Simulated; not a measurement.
Po XI, 74 electrons, occupied as [Xe] 4f14 5d6. Method: Dirac Kohn-Sham, LB94 model potential, spin-unpolarised, spherical densities, finite nucleus; open shells fill j = l - 1/2 first; Fermi nuclear charge, rms radius 5.5628 fm; computed with a radial shooting solver on a logarithmic mesh with Libxc functionals.

Normalised radial functions P(r) = r R(r) (large component), r in bohr:

```
   r/bohr * 5s1/2, o 6s1/2 (the largest magnitude, 1.32, reaches the edge; | marks zero, & curves that meet)
 0.002911                             | o *
 0.003883                             | o  *
 0.005179                             |  o *
 0.006853                             |  o *
  0.00914                             | o  *
  0.01219                             | o*
  0.01626                             |&
  0.02169                           *o|
  0.02892                       *  o  |
  0.03858                     *   o   |
  0.05145                      *  o   |
  0.06862                           *o|
  0.09153                             |  o  *
   0.1221                             |     o    *
   0.1628                             |  o  *
   0.2172                      *  o   |
   0.2896             *       o       |
   0.3863                     *    o  |
   0.5152                             |       o    *
   0.6817                             |           o              *
   0.9093                             |o                      *
    1.213              o              |           *
    1.617         o                   |  *
    2.157                 o           *
    2.877                          o  *
    3.838                             &
    5.119                             &
```

5s1/2: eigenvalue -338.34 eV, 4 radial nodes at r = 0.0180, 0.0729, 0.189, 0.433 bohr, <r> = 0.793 bohr, 90 % of the charge inside 1.12 bohr. 6s1/2 (empty): eigenvalue -152.06 eV, 5 radial nodes at r = 0.0180, 0.0726, 0.187, 0.416, 0.919 bohr, <r> = 1.57 bohr, 90 % of the charge inside 2.17 bohr.

Timing: the calculation behind this needed 0.13 s (wall time) on one thread (processor not recorded).
